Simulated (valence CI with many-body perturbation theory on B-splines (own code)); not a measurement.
# Level structure of Rf91+

Computed by relativistic CI+MBPT: three valence electrons over a frozen Dirac-Fock core [Ne], radial functions for each j: 11 s, 11 p, 10 d, 8 f, 5 g, 2 h, with the one-electron correlation potential Σ1 (screened to all orders), the two-electron term Σ2, the three-electron term Σ3, Breit, model QED; selected single and double excitations, second order for the rest, scaled by the run's own slope (own B-spline code, finite nucleus).

The last digits are not significant, and no measured levels were compared; by estimate large intervals hold to a few tenths of a per cent, small ones and those within an open d or f shell to about a per cent.

Levels 46 to 90 of 168, with energies above the lowest level, (3s^2 3p1/2) J=1/2. "Leading %" is the weight of the configuration and term that name the level; weights of strongly mixed levels are sums over their largest components and can fall short. In the jj column 3d3/2^4 stands for four electrons in 3d with j = 3/2. Lifetimes count E1, E2, E3, M1 and M2 decay at the calculated energies, and are blank where another channel may lead or the interval is too uncertain; long ones can be off by a factor of two.

```
No.  Configuration  Term    J  E (× 10³ cm⁻¹)  Leading %                 Leading jj   Second component  Lifetime
 46       3s 3p 3d   2D°  3/2           40485         45      3s 3p3/2 3d5/2 (99 %)  34 % 3s 3p 3d 2P°    106 fs
 47         3s 3d2    4P  1/2           40546         36          3s 3d3/2^2 (70 %)     26 % 3s 3d2 2S   6.36 fs
 48       3s 3p 3d   2F°  7/2           40681         70     3s 3p3/2 3d5/2 (100 %)  18 % 3s 3p 3d 4D°   13.2 fs
 49       3s 3p 3d   2P°  1/2           40766         82      3s 3p3/2 3d5/2 (99 %)   9 % 3s 3p 3d 4D°    246 fs
 50       3s 3p 3d   2P°  3/2           40912         72     3s 3p3/2 3d5/2 (100 %)  10 % 3s 3p 3d 4P°   12.9 fs
 51       3s 3p 3d   2D°  5/2           40933         61      3s 3p3/2 3d5/2 (99 %)  22 % 3s 3p 3d 2F°   13.5 fs
 52         3p 3d2   4G°  5/2           42041         50      3p1/2 3d3/2^2 (100 %)    38 % 3p 3d2 2F°   70.2 fs
 53         3p 3d2   2P°  1/2           42620         50      3p1/2 3d3/2^2 (100 %)    36 % 3p 3d2 4D°   21.0 fs
 54         3p 3d2   2D°  3/2           42638         43      3p1/2 3d3/2^2 (100 %)    32 % 3p 3d2 4F°   10.8 fs
 55         3p2 3d    4D  7/2           42704         47   3p1/2 3p3/2 3d5/2 (92 %)     26 % 3p2 3d 4F   23.8 fs
 56         3p2 3d    2G  9/2           42747         53   3p1/2 3p3/2 3d5/2 (81 %)     27 % 3p2 3d 4F   63.3 fs
 57         3p2 3d    2P  3/2           42840         50   3p1/2 3p3/2 3d5/2 (90 %)     18 % 3p2 3d 4P   29.2 fs
 58         3p2 3d    2D  5/2           42862         37   3p1/2 3p3/2 3d5/2 (79 %)     14 % 3p2 3d 2F   47.6 fs
 59         3s 3d2    4F  7/2           42945         37   3p1/2 3p3/2 3d5/2 (50 %)     27 % 3p2 3d 2F   38.1 fs
 60         3p2 3d    4P  5/2           43044         42   3p1/2 3p3/2 3d5/2 (88 %)     28 % 3p2 3d 2F   21.7 fs
 61         3s 3d2    4F  5/2           43134         56      3s 3d3/2 3d5/2 (93 %)     16 % 3s 3d2 4P   17.7 fs
 62         3p2 3d    2P  1/2           43139         36   3p1/2 3p3/2 3d5/2 (70 %)     30 % 3p2 3d 2S   93.6 fs
 63         3p2 3d    2D  3/2           43216         41   3p1/2 3p3/2 3d5/2 (76 %)     15 % 3p2 3d 4D   20.4 fs
 64         3s 3d2    4P  3/2           43222         68      3s 3d3/2 3d5/2 (94 %)     12 % 3s 3d2 2D   23.5 fs
 65         3s 3d2    4F  7/2           43234         37      3s 3d3/2 3d5/2 (64 %)     28 % 3s 3d2 2G   17.0 fs
 66         3s 3d2    2G  9/2           43396         60      3s 3d3/2 3d5/2 (80 %)     21 % 3s 3d2 4F   11.6 fs
 67         3s 3d2    2G  7/2           43485         52      3s 3d3/2 3d5/2 (77 %)     21 % 3s 3d2 2F   12.2 fs
 68         3s 3d2    2F  5/2           43490         39      3s 3d3/2 3d5/2 (74 %)     24 % 3s 3d2 4P   10.4 fs
 69         3s 3d2    2P  3/2           43593         35      3s 3d3/2 3d5/2 (71 %)     18 % 3s 3d2 2D   10.3 fs
 70         3s 3d2    2P  1/2           43699         45      3s 3d3/2 3d5/2 (69 %)     24 % 3s 3d2 4P   9.67 fs
 71         3p 3d2   4G°  7/2           45338         52  3p1/2 3d3/2 3d5/2 (100 %)    17 % 3p 3d2 2G°    499 fs
 72         3p 3d2   2D°  5/2           45376         24  3p1/2 3d3/2 3d5/2 (100 %)    23 % 3p 3d2 4F°    252 fs
 73         3p 3d2   4D°  3/2           45459         41  3p1/2 3d3/2 3d5/2 (100 %)    19 % 3p 3d2 2D°    361 fs
 74         3p 3d2   4P°  1/2           45505         50  3p1/2 3d3/2 3d5/2 (100 %)    28 % 3p 3d2 4D°    467 fs
 75         3p 3d2   2H°  9/2           45510         57  3p1/2 3d3/2 3d5/2 (100 %)    31 % 3p 3d2 2G°    578 fs
 76         3p 3d2   2D°  5/2           45858         28  3p1/2 3d3/2 3d5/2 (100 %)    17 % 3p 3d2 4D°   16.4 fs
 77         3p 3d2   2F°  7/2           45921         50  3p1/2 3d3/2 3d5/2 (100 %)    29 % 3p 3d2 2G°   17.1 fs
 78         3p 3d2   2P°  3/2           45999         34  3p1/2 3d3/2 3d5/2 (100 %)    23 % 3p 3d2 4D°   15.5 fs
 79         3s 3d2    4F  9/2           46243         75         3s 3d5/2^2 (100 %)     24 % 3s 3d2 2G    255 fs
 80         3s 3d2    2D  5/2           46443         49         3s 3d5/2^2 (100 %)     43 % 3s 3d2 4P    223 fs
 81         3s 3d2    2F  7/2           46546         63          3s 3d5/2^2 (98 %)     20 % 3s 3d2 2G    194 fs
 82         3s 3d2    2D  3/2           46618         44          3s 3d5/2^2 (98 %)     43 % 3s 3d2 2P    178 fs
 83         3s 3d2    2S  1/2           46844         63          3s 3d5/2^2 (99 %)     22 % 3s 3d2 4P    179 fs
 84         3p 3d2   4D°  7/2           48763         41      3p1/2 3d5/2^2 (100 %)    28 % 3p 3d2 2F°    278 fs
 85         3p 3d2   2G°  9/2           48838         38      3p1/2 3d5/2^2 (100 %)    26 % 3p 3d2 4G°    321 fs
 86         3p 3d2   2P°  3/2           48916         30      3p1/2 3d5/2^2 (100 %)    24 % 3p 3d2 2D°    253 fs
 87         3p 3d2   2F°  5/2           48957         39      3p1/2 3d5/2^2 (100 %)    29 % 3p 3d2 2D°    273 fs
 88         3p 3d2   2P°  1/2           49271         70      3p1/2 3d5/2^2 (100 %)    21 % 3p 3d2 4D°    218 fs
 89            3p3   2P°  3/2           53539         50            3p3/2^3 (100 %)       28 % 3p3 2D°   5.63 fs
 90         3p2 3d    2D  3/2           55952         30      3p3/2^2 3d3/2 (100 %)     27 % 3p2 3d 4P   6.10 fs
```

Where two levels of one J and parity lie close, their mixing, g and order are uncertain.

Run time: the calculation behind this took 77 s of wall time on one thread of Arm Neoverse V1. The host was shared with other jobs.
